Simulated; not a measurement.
Species: Po. Configuration: [Hg] 6p4. All-electron calculation, scalar-relativistic Kohn-Sham, LDA (Slater exchange, Perdew-Wang correlation), spin-polarised, spherical densities, point nucleus; open shells are filled with parallel spins first (spin-orbit coupling, left out, can overturn this in heavy ions). Program: a radial shooting solver on a logarithmic mesh with Libxc functionals.

Normalised radial functions P(r) = r R(r), r in bohr:

r,5d up
0.0009489,0.0000
0.001105,0.0000
0.001286,0.0000
0.001497,0.0000
0.001743,0.0001
0.002045,0.0001
0.002381,0.0001
0.002772,0.0002
0.003227,0.0003
0.003757,0.0005
0.004409,0.0007
0.005132,0.0010
0.005975,0.0016
0.006956,0.0023
0.008162,0.0035
0.009502,0.0053
0.01106,0.0078
0.01288,0.0114
0.01499,0.0166
0.01759,0.0244
0.02048,0.0350
0.02384,0.0494
0.02776,0.0689
0.03232,0.0946
0.03792,0.1291
0.04415,0.1693
0.05139,0.2160
0.05983,0.2664
0.06965,0.3153
0.08174,0.3560
0.09516,0.3729
0.1108,0.3555
0.129,0.2923
0.1501,0.1773
0.1762,0.0052
0.2051,-0.1865
0.2388,-0.3708
0.278,-0.5035
0.3236,-0.5420
0.3798,-0.4514
0.4421,-0.2409
0.5147,0.0602
0.5992,0.3978
0.6975,0.7075
0.8186,0.9411
0.9529,1.0409
1.109,1.0196
1.291,0.9024
1.516,0.7187
1.764,0.5292
2.054,0.3568
2.391,0.2194
2.784,0.1220
3.267,0.0584
3.803,0.0255
4.427,0.0096
5.154,0.0031
6,0.0008
7.041,0.0002
8.197,0.0000
9.543,0.0000

5d up: eigenvalue -33.377 eV, 2 radial nodes at r = 0.177, 0.500 bohr, <r> = 1.18 bohr, 90 % of the charge inside 1.76 bohr.

Cost: the calculation behind this needed 0.46 s of wall time on one thread (processor not recorded).
